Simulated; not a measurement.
Results of a calculation; reference values are marked as such.
Correlation energies from several functionals, in hartree. Species: N4+ [He] 2s1; Fr4+ [Hg] 6p3. Code: a radial shooting solver on a logarithmic mesh with Libxc functionals. Model: non-relativistic Kohn-Sham, LDA (Slater exchange, Perdew-Wang correlation), spin-polarised, spherical densities, point nucleus. Every spin shell is full or empty, so the densities are truly spherical. Functionals are evaluated on that one density, not self-consistently.

| functional | N4+ | Fr4+ |
|---|---|---|
| PW92 | -0.21435 | -8.8839 |
| Wigner | -0.11384 | -4.4542 |
| Chachiyo | -0.21072 | -8.7901 |
| PBEsol | -0.073729 | -5.8440 |
| P86 | -0.065564 | -5.8709 |
| PW91 | -0.069453 | -5.6096 |
| TPSS | -0.055099 | -5.2189 |
| B95 | -0.077057 | -6.5364 |
| Tao-Mo | -0.039703 | -5.1114 |

Run times: of two timed runs behind this, the shorter took 0.06 s of wall time and the longer 0.28 s, on one thread (processor not recorded).
